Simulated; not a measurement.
Problem. The mean radii <r> (bohr) of the occupied orbitals of an atom or ion are listed with their occupations. All-electron calculation, scalar-relativistic Kohn-Sham, LDA (Slater exchange, Perdew-Wang correlation), spin-polarised, spherical densities, finite nucleus; Fermi nuclear charge, rms radius of each element as measured or else 0.836 A^(1/3) + 0.57 fm. Program: a radial shooting solver on a logarithmic mesh with Libxc functionals.

orbital  occ.      <r>
1s down     1  0.01345
1s up       1  0.01345
2s up       1  0.05644
2s down     1  0.05644
2p up       3  0.05270
2p down     3  0.05270
3s up       1   0.1456
3s down     1   0.1456
3p up       3   0.1500
3p down     3   0.1500
3d up       5   0.1365
3d down     5   0.1365
4s up       1   0.3150
4s down     1   0.3150
4p up       3   0.3397
4p down     3   0.3396
4d up       5   0.3522
4d down     5   0.3521
4f up       7   0.3474
4f down     7   0.3473
5s up       1   0.6527
5s down     1   0.6519
5p up       3   0.7349
5p down     3   0.7338
5d up       5   0.8590
5d down     5   0.8576
6s up       1    1.406
6s down     1    1.412
6p up       3    1.687
6p down     3    1.700
5f up       3    1.267

Name the element and its charge. Open shells, if any, are filled with parallel spins first.

Solution. Z = 93, neptunium, charge +4: Np4+ in [Rn] 5f3. The 1s radius gives Z: for a bare nucleus <r> = (2 gamma + 1)/(2Z) with gamma = sqrt(1 - (Z/c)^2), 0.01327 bohr for Z = 93, and screening makes it slightly larger (0.01345 here). The occupations add up to 89, and the charge is Z minus that.

The run behind this needed 0.33 s of wall time on one thread (processor not recorded).
